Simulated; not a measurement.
Reactions of F$_{2}$H$_{3}$O$_{3}$Ta, SMILES `[OH][Ta]([OH])([OH])([F])[F]`.

Computed with an electronic-structure code on PBE0-D4/def2-TZVP structures; ΔE is electronic, products minus reactants. CCSD(T)/CBS adds triple-zeta CCSD(T) − MP2 to the extrapolated MP2 energy (def2 sets, frozen cores). Functionals use def2-TZVPP. B3LYP here is the variant with VWN-RPA as its local correlation; programs differ in this. Elements past krypton have def2 core potentials. For Br, Mg, Ta outer-core shells are correlated without core-valence functions, which leaves a few kJ/mol of doubt a bond. Scalar relativity is left out up to krypton. One conformer a species, not always the lowest.

```csv
reaction,B3LYP-D4 (eV),PBE0-D4 (eV),B2PLYP (eV),MP2/CBS(def2) (eV),CCSD(T)/CBS(def2) (eV)
`[OH][Ta]([OH])([OH])([F])[F]` + `[OH][Al-]1([OH])[O]C(C(F)(F)F)=CC(C(F)(F)F)=[O+]1` → `[OH][Ta]([OH])([OH])([OH])[F]` + `[OH][Al-]1([F])[O]C(C(F)(F)F)=CC(C(F)(F)F)=[O+]1`,-0.09,-0.10,-0.11,-0.16,-0.15
`[OH][Ta]([OH])([OH])([F])[F]` + `CO[SiH2][SiH2]Cl` → `C[O][Ta]([OH])([OH])([F])[F]` + `O[SiH2][SiH2]Cl`,-0.20,-0.21,-0.21,-0.21,-0.20
`[OH][Ta]([OH])([OH])([F])[F]` + `CBBOC` → `C[O][Ta]([OH])([OH])([F])[F]` + `CBBO`,-0.14,-0.14,-0.17,-0.15,-0.13
`[OH][Ta]([OH])([OH])([F])[F]` + `OC(F)CF` → `[OH][Ta]([OH])([F])([F])[F]` + `OC(O)CF`,-0.28,-0.29,-0.28,-0.28,-0.27
`[OH][Ta]([OH])([OH])([F])[F]` + `[F][Mg][Br]` → `[OH][Ta]([OH])([F])([F])[F]` + `[OH][Mg][Br]`,0.27,0.28,0.28,0.32,0.30
```

Largest T1 diagnostic: 0.018, for `[OH][Ta]([OH])([F])([F])[F]`.

Wall-clock times of runs on species here (3 to 19 atoms): PBE0-D4/def2-TZVPP single point (14 runs), 2 to 6 s each on 2 to 11 threads, plus one NVIDIA H100 GPU for 3 of the runs; CCSD(T)/def2-TZVPP single point (14 runs), 7.5 s to 11 min each on 2 to 11 threads, plus one NVIDIA H100 GPU for 4 of the runs. They ran on various AMD EPYC and Arm Neoverse processors (where recorded). Some hosts and some GPUs were shared with other jobs. The program was a development build.
